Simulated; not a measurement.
Reaction (formal exchange of groups at a C–Zn bond): `[ZnH][C]1=C[SiH2]1` + `C[SiH3]` → `C[SiH2]C1=C[SiH2]1` + `[ZnH2]`

Gas-phase electronic energies from the program, PBE0-D4/def2-TZVP geometries. CCSD(T)/CBS adds triple-zeta CCSD(T) − MP2 to the extrapolated MP2 energy (def2 sets, frozen cores). This one scheme is used for every species. DFT in def2-TZVPP. Scalar relativity is left out up to krypton. One conformer a species, not always the lowest.

`[ZnH][C]1=C[SiH2]1`:

Cartesian coordinates in Å:
```
Zn -1.511 0.556 1.590
C -0.160 0.217 0.281
C 0.962 0.710 -0.253
Si 0.554 -0.849 -1.043
H -2.629 0.767 2.623
H 1.561 1.600 -0.090
H 1.276 -2.101 -0.713
H -0.052 -0.900 -2.395
```

`C[SiH3]`:

Cartesian coordinates in Å:
```
C -0.823 0.120 0.531
Si 0.737 -0.108 -0.475
H -0.588 0.484 1.534
H -1.362 -0.825 0.630
H -1.490 0.843 0.056
H 1.471 1.180 -0.607
H 0.414 -0.601 -1.842
H 1.642 -1.095 0.173
```

`C[SiH2]C1=C[SiH2]1`:

Cartesian coordinates in Å:
```
C -0.420 1.047 -1.963
Si -0.068 1.228 -0.136
C 0.149 -0.411 0.692
C 0.133 -1.710 0.377
Si 0.467 -1.492 2.131
H -1.334 0.472 -2.127
H 0.402 0.533 -2.466
H -0.546 2.026 -2.433
H -1.186 1.939 0.544
H 1.174 2.019 0.083
H -0.026 -2.269 -0.538
H 1.833 -1.649 2.682
H -0.578 -1.734 3.153
```

`[ZnH2]`:

Z-matrix (Å, degrees):
```
Zn
H 1 1.544
H 1 1.544 2 180.0
```

**Question.** Is it downhill or uphill in electronic energy at CCSD(T)/CBS, and by how much? (Estimate.)

**Answer.** Computed: Nearly level: ΔE = -0.5 kJ/mol.

**Question.** What do these levels give: PBE0-D4, ωB97M-V, PBE, r2SCAN, SCS-MP2/def2-TZVPP, HF/CBS(def2)? (Estimate.)

**Answer.** The calculation gave: PBE0-D4 -5.0, ωB97M-V -5.5, PBE 1.1, r2SCAN -1.5, SCS-MP2/def2-TZVPP 2.2, HF/CBS(def2) -5.0 kJ/mol.

Largest T1 diagnostic among the species: 0.016.

The D4 term adds −6.7 kJ/mol with B3LYP and −4.1 kJ/mol with PBE0; it sums over pairs of atoms, weighted by their polarisabilities, and B3LYP, whose exchange is more repulsive, gets the larger term. In def2-TZVPP, CCSD(T) changes the Hartree–Fock value by +5.9 kJ/mol (the triples alone add +1.1 kJ/mol) and MP2 changes it by +8.5 kJ/mol.

B3LYP here is the variant with VWN-RPA as its local correlation; programs differ in this.

Wall-clock times of runs on species here (3 to 13 atoms): PBE0-D4/def2-TZVPP single point (4 runs), 0.7 to 3.9 s each on 2 to 4 threads; B97M-V/def2-TZVPP single point (2 runs), 1.8 to 2.5 s each on 2 to 4 threads; wB97M-V/def2-TZVPP single point (4 runs), 2.7 to 15 s each on 2 to 4 threads; PBE0-D4/def2-TZVP vibrational analysis (2 runs), 9 to 18 s each on 2 to 4 threads; PBE0-D4/def2-TZVP relaxation (4 runs), 2.9 to 33 s each on 2 to 4 threads; CCSD(T)/def2-TZVPP single point (2 runs), 3.9 s to 3.3 min each on 4 threads. They ran on Arm Neoverse V1 or Arm Neoverse V2 (where recorded). Some hosts were shared, and the program was a development build.
